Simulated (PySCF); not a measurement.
Fm⁸⁵⁺ (fermium, charge +85) across methods

[Ne] 3s2 3p3, high-spin 4S determinant. Computed with PySCF 2.14 in an even-tempered Gaussian basis (16 s from 33 bohr⁻², ratio 2.5; 13 p from 43 bohr⁻², ratio 2.5; 4 d from 160 bohr⁻², ratio 2.7; 4 f from 240 bohr⁻², ratio 2.7), with scalar relativity by spin-free X2C-1e.

```csv
method,E (hartree),mean ε 3s α (eV),mean ε 3s β (eV),mean ε 3p α (eV),Σ⟨r²⟩ (bohr²),⟨S²⟩
r2SCANh,-24606.79,-14285.3,-14206.7,-12813.0,0.1109,3.750
LDA,-24588.64,-14244.0,-14193.8,-12791.3,0.1110,3.750
PBE0,-24607.38,-14290.1,-14217.6,-12818.9,0.1109,3.750
TPSS,-24608.28,-14260.0,-14199.4,-12798.1,0.1109,3.750
UHF,-24602.81896,-14395.6,-14269.1,-12887.1,0.1109,3.750
r2SCAN,-24607.16,-14272.9,-14199.5,-12804.7,0.1109,3.750
PBE,-24608.69,-14254.4,-14199.6,-12795.7,0.1109,3.750
```

Spin-orbit coupling, which splits the p, d and f shells strongly at this Z, is absent. Spin-orbit coupling is strong in this species (close to jj coupling), so the high-spin LS determinant is a model state, not a physical level.
